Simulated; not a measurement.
Cost and result up the ladder for C3H9F3GaP (relaxed from a model of Ga(PF3)Me3, whose bonding it doesn't keep) (17 atoms). Total charge 0; singlet. Geometry: PBE-D4/def2-SVP.

```xyz
17

Ga    0.6845   -0.2664   -0.2055
P    -2.7664    0.6445    0.4249
F    -1.4210    1.1287   -0.3949
F    -2.1331    0.7524    1.9085
F    -3.5087    2.0767    0.4016
C    -0.4225   -1.8310    0.3670
H     0.2481   -2.7098    0.4884
H    -1.1845   -2.1195   -0.3866
H    -0.9211   -1.6758    1.3457
C     1.4729    0.8963    1.1991
H     2.2462    0.3357    1.7667
H     0.6932    1.2012    1.9266
H     1.9485    1.8071    0.7845
C     1.1776   -0.0831   -2.1207
H     1.2936    0.9806   -2.4113
H     0.4363   -0.5590   -2.7934
H     2.1562   -0.5784   -2.3008
```

The program on 4 threads of Intel Xeon on a shared host. Times are rough, and most runs start from the orbitals of an earlier one. ωB97M-V/def2-TZVP serves as the yardstick here, not as an exact answer. Differences are given only for rows in sets of like size (and for xTB, whose basis is part of the method), since another set adds its own error. Binding counts from free atoms at the same level (Ga doublet, P quartet, F doublet, C triplet, H doublet; other spins of the atoms weren't run), without zero-point energy or a counterpoise term.

The 6-31G sets use Cartesian d functions. B3LYP takes the VWN-RPA correlation. Correlated methods freeze 20 core orbitals; core or outer-core shells of Ga are correlated, in sets that lack core-valence functions. The rows differ in basis, and correlated rows in double-zeta sets carry the largest basis error. In the singlet geometry the species has come apart into loosely held pieces.

Correlated methods converge slowly with the basis, most of all in double-zeta sets.

| level | functions | wall time | binding energy per atom (eV) | difference from ωB97M-V/def2-TZVP (eV) |
| --- | --- | --- | --- | --- |
| HF/6-31G | 114 | 3.3 s | 2.42 | – |
| PBE-D4/def2-SVP | 179 | 5.5 s | 3.81 | – |
| B3LYP-D4/6-31G | 114 | 6 s | 3.52 | – |
| PBE0-D4/def2-SVP | 179 | 9.5 s | 3.72 | – |
| PBE-D4/def2-TZVP (with forces) | 325 | 12 s | 3.81 | 0.05 |
| r2SCAN-D4/def2-TZVP | 325 | 17 s | 3.75 | -0.01 |
| HF/def2-TZVP | 325 | 19 s | 2.71 | -1.04 |
| PBE-D4/def2-TZVPD | 409 | 20 s | 3.81 | 0.05 |
| PBE0-D4/def2-TZVP | 325 | 21 s | 3.73 | -0.03 |
| MP2/def2-TZVP | 325 | 27 s | 3.68 | -0.07 |
| PBE0-D4/def2-TZVPD | 409 | 39 s | 3.73 | -0.03 |
| ωB97X-V/def2-TZVP | 325 | 39 s | 3.75 | 0.00 |
| ωB97M-V/def2-TZVP | 325 | 44 s | 3.75 | 0.00 |
| CCSD(T)/def2-SVP | 179 | 3.6 min | 3.51 | – |
